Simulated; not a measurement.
Consider the redistribution: `[CH3][GeH]([F])[N]=C=O` + `FB(F)[SeH]` → `[CH3][GeH]([F])[SeH]` + `O=C=NB(F)F`.

Gas-phase electronic energies from the program, PBE0-D4/def2-TZVP geometries. CCSD(T)/CBS adds triple-zeta CCSD(T) − MP2 to the extrapolated MP2 energy (def2 sets, frozen cores). DFT in def2-TZVPP. For Ge, Se outer-core shells are correlated without core-valence functions, which leaves a few kJ/mol of doubt a bond. Scalar relativity is left out up to krypton. One conformer a species, not always the lowest.

`[CH3][GeH]([F])[N]=C=O`:

```xyz
10

C     0.499   -0.603    1.539
Ge    0.082   -0.566   -0.336
F    -1.487   -1.279   -0.562
N    -0.084    1.175   -0.859
C    -0.633    1.836   -1.698
O    -1.134    2.541   -2.478
H     1.448   -0.095    1.719
H    -0.289   -0.090    2.090
H     0.571   -1.633    1.889
H     1.026   -1.287   -1.305
```

`FB(F)[SeH]`:

Z-matrix (Å, degrees):
```
B
F 1 1.317
Se 1 1.941 2 119.0
F 1 1.317 2 118.4 3 -180.0
H 3 1.467 1 93.2 2 180.0
```

`[CH3][GeH]([F])[SeH]`:

Cartesian coordinates in Å:
```
C 0.086 0.845 -0.889
Ge -0.158 0.016 0.843
F -1.886 -0.133 1.048
Se 0.807 -2.111 0.988
H 1.147 0.996 -1.085
H -0.336 0.204 -1.663
H -0.428 1.807 -0.905
H 0.332 0.817 2.058
H 0.438 -2.440 -0.395
```

`O=C=NB(F)F`:

Cartesian coordinates in Å:
```
O -1.173 -1.327 1.896
C -0.505 -0.726 1.168
N 0.260 -0.104 0.479
B 0.417 0.519 -0.782
F 1.547 1.121 -1.078
F -0.546 0.517 -1.683
```

CCSD(T)/CBS gives -47.7 kJ/mol.

Problem. Another level gave -58.0 kJ/mol. Which?
A. LDA (SPW92)/def2-TZVPP
B. revPBE-D4/def2-TZVPP
C. MP2/def2-TZVPP
D. RPA@PBE/def2-TZVPP

Solution. A. LDA (SPW92) -58.0, MP2/def2-TZVPP -44.3, revPBE-D4 -53.2, RPA@PBE/def2-TZVPP -40.1 kJ/mol.

Problem. What do rigid-rotor, harmonic-oscillator terms from PBE0-D4/def2-TZVP frequencies (298.15 K, 1 bar) make of the CCSD(T)/CBS value? (Best estimate.)

Solution. Computed: ΔZPE = +0.8 kJ/mol, ΔH = -46.5 kJ/mol, ΔS = -6 J/(mol·K), ΔG = -44.9 kJ/mol. Modes under 50 cm⁻¹ make the entropy rough.

Largest T1 diagnostic among the species: 0.016.

At CCSD(T), def2-SVP lies −4.2 kJ/mol from the extrapolated value and def2-TZVPP +3.1 kJ/mol. Leaving LDA and LC-ωPBE aside and taking each functional with its dispersion term where it has one, the values, not all of them listed here, spread over 9.2 kJ/mol, from BHLYP-D4 to ωB97X-V. In def2-TZVPP, CCSD(T) changes the Hartree–Fock value by +8.2 kJ/mol (the triples alone add +1.0 kJ/mol) and MP2 changes it by +8.4 kJ/mol.

CCSD(T)/CBS has its own doubt, a few kJ/mol and more with outer-core shells, so smaller differences from it don't rank the levels.

Wall-clock times of runs on species here (5 to 10 atoms): revPBE-D4/def2-TZVPP single point (4 runs), 1.1 to 2.3 s each; PBE0-D4/def2-TZVPP single point (4 runs), 1.4 to 3.9 s each; BHLYP-D4/def2-TZVPP single point (4 runs), 1.8 to 3.9 s each; wB97X-V/def2-TZVPP single point (4 runs), 4.2 to 9 s each; PBE0-D4/def2-TZVP relaxation (4 runs), 15 s to 2.7 min each; CCSD(T)/def2-TZVPP single point (4 runs), 28 s to 6.2 min each. They ran on 2 to 4 threads of Arm Neoverse V1 or Arm Neoverse V2 (where recorded). Some hosts were shared with other jobs. The program was a development build.
